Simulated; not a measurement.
Values are calculated unless marked as measured or tabulated.
Species: neutral roentgenium. Configuration: [Rn] 5f14 6d10 7s1 (a chosen configuration; the ground configuration is not known). Level of theory: scalar-relativistic Kohn-Sham, BLYP, spin-polarised, spherical densities, finite nucleus; open shells are filled with parallel spins first (spin-orbit coupling, left out, can overturn this in heavy ions); Fermi nuclear charge, rms radius 6.05 fm (estimated from 0.836 A^(1/3) + 0.57 fm) (a radial shooting solver on a logarithmic mesh with Libxc functionals). Some entries of the table are withheld. Estimate them.

| orbital | occ. | eigenvalue (eV) | r(max) (bohr) |
|---|---|---|---|
| 1s up | 1 | -187493.3 | 0.005403 |
| 1s down | 1 | -187493.3 | 0.005403 |
| 2s up | 1 | -37990.11 | 0.03492 |
| 2s down | 1 | -37990.10 | 0.03492 |
| 2p up | 3 | -28735.25 | 0.03224 |
| 2p down | 3 | -28735.25 | 0.03224 |
| 3s up | 1 | -10148.34 | 0.1010 |
| 3s down | 1 | -10148.33 | 0.1010 |
| 3p up | 3 | -7675.916 | 0.1092 |
| 3p down | 3 | -7675.909 | 0.1092 |
| 3d up | 5 | -6143.620 | 0.09049 |
| 3d down | 5 | -6143.614 | 0.09049 |
| 4s up | 1 | -2875.890 | 0.2238 |
| 4s down | 1 | -2875.880 | 0.2238 |
| 4p up | 3 | -2075.630 | 0.2499 |
| 4p down | 3 | -2075.618 | 0.2499 |
| 4d up | 5 | -1492.545 | 0.2526 |
| 4d down | 5 | -1492.532 | 0.2526 |
| 4f up | 7 | -946.9349 | 0.2131 |
| 4f down | 7 | -946.9229 | 0.2131 |
| 5s up | 1 | -732.7409 | 0.4467 |
| 5s down | 1 | -732.7263 | 0.4467 |
| 5p up | 3 | -467.2280 | 0.5108 |
| 5p down | 3 | -467.2105 | 0.5108 |
| 5d up | 5 | -256.1201 | 0.5624 |
| 5d down | 5 | -256.0947 | 0.5624 |
| 6s up | 1 | -125.7745 | 0.8907 |
| 6s down | 1 | -125.7411 | 0.8908 |
| 5f up | 7 | -62.9344 | 0.6257 |
| 5f down | 7 | -62.9025 | 0.6257 |
| 6p up | 3 | -56.0336 | 1.084 |
| 6p down | 3 | -55.9561 | 1.084 |
| 7s up | 1 | -8.4900 | (1) |
| 7s down | 0 | -7.9869 | (2) |
| 6d up | 5 | -6.3925 | 1.448 |
| 6d down | 5 | -6.0610 | 1.442 |

Answer. 
(1) 7s up r(max) (bohr): 2.160
(2) 7s down r(max) (bohr): 2.156

Time and hardware: the run behind this took 0.35 s of wall time on one thread (processor not recorded).
